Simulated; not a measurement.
`C[Se]B[SiH3]` + HCl → `C[Se]BCl` + SiH₄ at 400 K and 1 bar (cleavage of the B–Si bond).

Gas-phase electronic energies from the program, PBE0-D4/def2-TZVP geometries. CCSD(T)/CBS is the MP2 limit (def2-TZVPP, def2-QZVPP) plus CCSD(T) − MP2 in def2-TZVPP, frozen cores. This one scheme is used for every species. For Se outer-core shells are correlated without core-valence functions, which leaves a few kJ/mol of doubt a bond. Scalar relativity is left out up to krypton. Each species was taken in one conformer, which may not be the lowest.

```json
{"species": "`C[Se]B[SiH3]`", "CCSD(T)/CBS energy (Eh)": "-2756.84434", "H − E (kJ/mol)": "231.5", "S (J/(mol·K))": "399.6"}
{"species": "HCl", "CCSD(T)/CBS energy (Eh)": "-460.38127", "H − E (kJ/mol)": "29.6", "S (J/(mol·K))": "195.4"}
{"species": "`C[Se]BCl`", "CCSD(T)/CBS energy (Eh)": "-2925.79549", "H − E (kJ/mol)": "163.9", "S (J/(mol·K))": "364.2"}
{"species": "SiH₄", "CCSD(T)/CBS energy (Eh)": "-291.46306", "H − E (kJ/mol)": "96.9", "S (J/(mol·K))": "218.6"}
```

H − E and S are ideal-gas, rigid-rotor, harmonic terms from PBE0-D4/def2-TZVP, for one conformer and one mirror image of each species. 1 Eh = 2625.50 kJ/mol, R = 8.31446 J/(mol·K).

**Question.** By hand: ΔE, ΔH, ΔS and ΔG.

**Answer.** ΔE = (-2925.79549) + (-291.46306) − (-2756.84434) − (-460.38127) = -0.03294 Eh = -86.5 kJ/mol. Δ(H − E) = 163.9 + 96.9 − 231.5 − 29.6 = -0.3, so ΔH = -86.8 kJ/mol. ΔS = 364.2 + 218.6 − 399.6 − 195.4 = -12.2 J/(mol·K). ΔG = -86.8 − 400 × (-12.2)/1000 = -81.9 kJ/mol.

**Question.** By hand: the equilibrium constant, and the temperature at which ΔG would vanish if ΔH and ΔS stayed fixed.

**Answer.** log₁₀ K = −ΔG/(RT ln 10) = 10.7. ΔG = 0 at ΔH/ΔS = 7115 K, far beyond where these terms or the molecules hold.

The number of gas molecules stays the same, so ΔS is small and ΔH decides. A doubt of 5 kJ/mol in ΔE shifts log₁₀ K by 0.7 here. Other conformers and mirror images would add mixing entropy, several J/(mol·K) or more a flexible species. These are equilibria of isolated gas molecules and say nothing of rates. Largest T1 diagnostic: 0.014 (customary marks: 0.02 for closed shells, 0.045 for open ones).

Wall-clock times of runs on species here (2 to 11 atoms): PBE0-D4/def2-TZVPP single point (4 runs), 0.2 to 3.5 s each on 2 to 4 threads; CCSD(T)/def2-QZVPP single point (2 runs), 0.95 to 12 s each on 2 threads; MP2/def2-QZVPP single point (2 runs), 14 to 27 s each on 4 threads; CCSD(T)/def2-TZVPP single point (4 runs), 0.25 s to 2.9 min each on 2 to 4 threads; PBE0-D4/def2-TZVP relaxation (4 runs), 0.65 s to 2.1 min each on 2 to 4 threads; PBE0-D4/def2-TZVP vibrational analysis (4 runs), 1.5 s to 3.3 min each on 2 to 4 threads. They ran on AMD EPYC 7R43 or Arm Neoverse V1 (where recorded). Some hosts were shared, so the times are rough. The program was a development build.
